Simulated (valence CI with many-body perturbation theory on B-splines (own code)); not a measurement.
## Db C in brief

Calculated by valence CI with perturbative core correlation (CI+MBPT): four valence electrons over a frozen Dirac-Fock core [He], radial functions for each j: 11 s, 11 p, 10 d, 8 f, 5 g, 2 h, with the one-electron correlation potential Σ1, the two-electron term Σ2, the three-electron term Σ3, Breit, model QED; selected CI, second order for the rest (own B-spline code, finite nucleus).

The last digits are not significant, and no measured levels were compared; by estimate large intervals hold to a few tenths of a per cent, small ones and those within an open d or f shell to about a per cent. Among the levels kept, up to 1400 cm⁻¹ of a level comes from second order outside the variational space, and about a tenth of that is noise between levels of different J, which matters for small intervals.

Levels are named by their leading jj configuration (3d3/2^4 stands for four electrons in 3d with j = 3/2), which in mixed levels can hold well under half, so a name can repeat and another be missing.

Rates and lifetimes use the calculated energies. Strong lines usually hold to 10 to 20 %, long lifetimes can be off by a factor of two.

Problem. What is the ground level?

Solution. (2s^2 2p1/2^2) J=0, composition 67 % 2s2.2p2 3P + 33 % 2s2.2p2 1S.

Problem. What is the ionisation energy?

Solution. 43778 eV; NIST lists 43800 ± 500 eV (theoretical).

Problem. How well does LS coupling describe the low levels?

Solution. Among the lowest 20 levels the leading LS term, summed over configurations, holds 69 % on average. For single configurations the figures are 69 % in LS and 100 % in jj coupling. Terms mix most in the J = 1 level at 8549 eV, where the leading one holds 33 %.

Problem. Name the longest-lived excited levels whose lifetime is computed, and their main decay.

Solution. (2s^2 2p1/2 2p3/2) J=2 at 7871 eV lives 14.6 ps, mostly by E2 to (2s^2 2p1/2^2) J=0; (2s 2p1/2^2 2p3/2) J=2 at 8401 eV lives 11.4 ps, mostly by E1 to (2s^2 2p1/2 2p3/2) J=1.

Problem. Where does the other parity begin?

Solution. At (2s 2p1/2^2 2p3/2) J=2, 8401 eV.

Problem. Among levels below 37037 eV, which E1 lines absorb most strongly from the ground level?

Solution. to (2s^2 2p1/2 3d3/2) J=1 at 0.04445 nm, f = 0.841; to (2s 2p1/2^2 2p3/2) J=1 at 0.1450 nm, f = 0.531; to (2s 2p1/2^2 3p1/2) J=1 at 0.04782 nm, f = 0.280.

Time and hardware: the run behind this needed 2.8 min (wall time) on one thread of Arm Neoverse N1. The host was shared with other jobs.
